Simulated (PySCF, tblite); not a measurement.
Isomers of C4H12FNSi2, one GFN2-xTB conformer each. Single-point energies are computed at PBE0/pcSseg-1 (PySCF, gas phase, no added dispersion term), electronic only.

Question: Rank them by PBE0/pcSseg-1 energy, lowest first (kcal/mol).
A. `[CH3:1][C:2]1([CH3:3])[NH:4][CH2:5][Si@@H:6]([F:7])[SiH2:8]1` with C1–C2–N4–C5 -60°, C2–N4–C5–Si6 -52°, N4–C5–Si6–F7 -100°, C5–Si6–Si8–C2 9°
B. `[F:1][CH2:2][Si@:3]1([CH2:4][SiH3:5])[CH2:6][CH2:7][NH:8]1` with F1–C2–Si3–C4 23°, C2–Si3–C4–Si5 64°, C2–Si3–C6–C7 -113°, Si3–C6–C7–N8 8°, C6–C7–N8–Si3 -10°, C2–Si3–N8–C7 124°
C. `[CH3:1][C:2]1([Si@H:3]([F:4])[NH:5][SiH3:6])[CH2:7][CH2:8]1` with C1–C2–Si3–F4 173°, C2–Si3–N5–Si6 171°
D. `[CH2:1]=[C:2]([F:3])[CH2:4][Si@@:5]([CH3:6])([NH2:7])[SiH3:8]` with C1–C2–C4–Si5 -105°, C2–C4–Si5–C6 58°, C4–Si5–N7–H 56° and -167°

Answer: C (0.0), A (23.0), D (42.1), B (50.9).

As drawn, the lowest has a three-membered ring and an Si–F bond, which the highest lacks; the highest has a four-membered ring, which the lowest lacks. GFN2-xTB itself gives, in the same order: 0.0, 33.3, 76.7, 73.6. Both levels put the same isomer lowest; measured from each level's own lowest isomer, the values differ by up to 34.6 kcal/mol (C=C(F)C[Si@@](C)(N)[SiH3]: 76.7 against 42.1).

Which frontier levels, dipoles and rotational constants go with these structures?

```
                   SMILES  HOMO (eV, PBE0/pcSseg-1)  LUMO (eV)  dipole (D)       A, B, C (MHz)
 CC1([Si@H](F)N[SiH3])CC1                     -7.59       0.36        2.38  2701, 793.9, 688.3
CC1(C)NC[Si@@H](F)[SiH2]1                     -6.38      -0.52        2.63   2418, 1000, 894.2
C=C(F)C[Si@@](C)(N)[SiH3]                     -6.83       0.17        2.40   1619, 1026, 801.4
    FC[Si@]1(C[SiH3])CCN1                     -6.61       0.54        1.83  1764, 999.9, 759.3
```

What happens when harmonic zero-point energies from GFN2-xTB frequencies are added?

```
                   SMILES  ZPE (kcal/mol)  electronic (kcal/mol)  with ZPE (kcal/mol)
 CC1([Si@H](F)N[SiH3])CC1            93.8                    0.0                  0.0
CC1(C)NC[Si@@H](F)[SiH2]1            96.1                   23.0                 25.3
C=C(F)C[Si@@](C)(N)[SiH3]            92.7                   42.1                 41.0
    FC[Si@]1(C[SiH3])CCN1            94.7                   50.9                 51.9
```

The zero-point energies span 3.4 kcal/mol. The order is unchanged.

Wall time of the runs with 20 atoms in the input: PBE0/pcSseg-1 NMR shielding in PySCF (4 runs), 45 to 66 s each. They ran on one thread of Arm Neoverse N1 or Arm Neoverse V1. Each time covers all that its run computed. The hosts were shared with other jobs, which can slow a run.
